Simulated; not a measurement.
All-electron atom: Tc II in [Kr] 4d5 5s1 (the NIST ground configuration).

Method: scalar-relativistic Kohn-Sham, PBEsol, spin-polarised, spherical densities, finite nucleus; open shells are filled with parallel spins first (spin-orbit coupling, left out, can overturn this in heavy ions); Fermi nuclear charge, rms radius 4.4112 fm; computed with a radial shooting solver on a logarithmic mesh with Libxc functionals.

Energy parts (hartree):
part                        energy
total                  -4283.17565
kinetic                 4422.25979
electron-nucleus      -10313.88915
Hartree                 1734.43021
exchange-correlation    -125.97650

Orbitals (lengths in bohr, moments of r in powers of bohr; <r^-3> diverges for s and p1/2; r(90%) holds 90 % of the orbital's charge):
orbital,occ.,eigenvalue (hartree),<r^-3>,<1/r>,r(90%),<r>
1s up,1,-766.6723,-,44.68,0.0615,0.03430
1s down,1,-766.6717,-,44.68,0.0615,0.03430
2s up,1,-109.6199,-,10.08,0.231,0.1497
2s down,1,-109.5966,-,10.08,0.231,0.1497
2p up,3,-98.15607,2767,9.790,0.212,0.1304
2p down,3,-98.13827,2767,9.791,0.212,0.1304
3s up,1,-19.30101,-,3.478,0.614,0.4157
3s down,1,-19.28690,-,3.477,0.614,0.4157
3p up,3,-15.53986,467.9,3.310,0.629,0.4167
3p down,3,-15.52411,467.7,3.310,0.629,0.4165
3d up,5,-9.44965,62.64,3.081,0.637,0.3993
3d down,5,-9.42671,62.63,3.081,0.636,0.3990
4s up,1,-3.00754,-,1.288,1.54,1.061
4s down,1,-2.88971,-,1.299,1.53,1.054
4p up,3,-1.98292,69.45,1.145,1.74,1.176
4p down,3,-1.85462,71.24,1.157,1.73,1.167
4d up,5,-0.56298,4.978,0.8051,2.64,1.660
4d down,0,-0.42093,5.055,0.8058,2.69,1.675
5s up,1,-0.44902,-,0.4366,4.30,2.945

The highest occupied level is 5s up at -12.219 eV. The electron density at the nucleus is 1.021e+05 e/bohr^3 (large components only).

Cost: the calculation behind this needed 0.19 s of wall time on one thread (processor not recorded).
